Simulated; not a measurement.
Consider the redistribution: `C[O][SnH]([SH])[Cl]` + `CO[Si](Cl)(Cl)[SeH]` → `C[O][SnH]([SH])[O]C` + `Cl[Si](Cl)(Cl)[SeH]`.

Program: an electronic-structure code. Geometries: PBE0-D4/def2-TZVP. ΔE: electronic, gas phase. CCSD(T)/CBS is the MP2 limit (def2-TZVPP, def2-QZVPP) plus CCSD(T) − MP2 in def2-TZVPP, frozen cores. DFT in def2-TZVPP. Elements past krypton have def2 core potentials. For Se, Sn outer-core shells are correlated without core-valence functions, which leaves a few kJ/mol of doubt a bond. Scalar relativity is left out up to krypton. Each species was taken in one conformer, which may not be the lowest.

Question: Is it downhill or uphill in electronic energy at CCSD(T)/CBS, and by how much? (Estimate.)

Answer: The calculation gave: Uphill: ΔE = +0.91 eV.

Question: What do these levels give: r2SCAN-D4, PBE, r2SCAN, MP2/def2-TZVPP, SCS-MP2/def2-TZVPP, HF/CBS(def2)? (Best estimate.)

Answer: The calculation gave: r2SCAN-D4 0.93, PBE 0.84, r2SCAN 0.93, MP2/def2-TZVPP 0.90, SCS-MP2/def2-TZVPP 0.91, HF/CBS(def2) 1.14 eV.

Largest T1 diagnostic among the species: 0.014.

From PBE to PBE0 (25 % exact exchange), in def2-TZVPP and without D4, ΔE moves by +0.08 eV. In def2-TZVPP, CCSD(T) changes the Hartree–Fock value by −0.21 eV (the triples alone add −0.03 eV) and MP2 changes it by −0.23 eV.

Wall times of runs on species here (6 to 14 atoms): PBE0-D4/def2-TZVPP single point (4 runs), 2.8 to 9.5 s each on 2 to 4 threads, plus one NVIDIA H100 GPU for 2 of the runs; PBE0-D4/def2-TZVP vibrational analysis (2 runs), 1.8 to 2.4 min each on 4 threads. They ran on AMD EPYC 7R13 or Intel Xeon at 2.8 GHz (where recorded). Some hosts and some GPUs were shared with other jobs. The program was a development build.
